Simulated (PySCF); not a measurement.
# Finite-field polarisability of Br⁺ (bromine, charge +1)

[Ar] 3d10 4s2 4p4, high-spin 3P determinant. All numbers are calculated (PySCF 2.14, the spin-free X2C one-electron Hamiltonian (Gaussian nucleus), in aug-cc-pVDZ-DK (6s5p3d, 36 functions)). Frozen: [Ar] 3d10. Energy changes in a uniform field (μhartree):

| axis | F (au) | HF | MP2 | CCSD | CCSD(T) |
| --- | --- | --- | --- | --- | --- |
| x | 0.0041 | -99.801 | -99.135 | -99.099 | -99.202 |
| x | 0.0082 | -399.231 | -396.569 | -396.424 | -396.839 |
| y | 0.004 | -102.373 | -103.378 | -104.146 | -104.296 |
| y | 0.008 | -409.561 | -413.590 | -416.663 | -417.264 |

By symmetry the remaining axis equals x.

Question: Derive α along x at CCSD(T) from the two fields.

Answer: With ΔE = −αF²/2 − γF⁴/24, α = −(16 ΔE(F) − ΔE(2F))/(6F²) = 11.80 bohr³.

Question: And the mean polarisability at each level?

Answer: The components xx, yy, zz at CCSD(T) are 11.80, 13.04, 11.80, the third axis being equal by symmetry to one of the two computed. Means: HF 12.18, MP2 12.17, CCSD 12.20, CCSD(T) 12.21 bohr³.

A double-zeta set is small for polarisabilities.
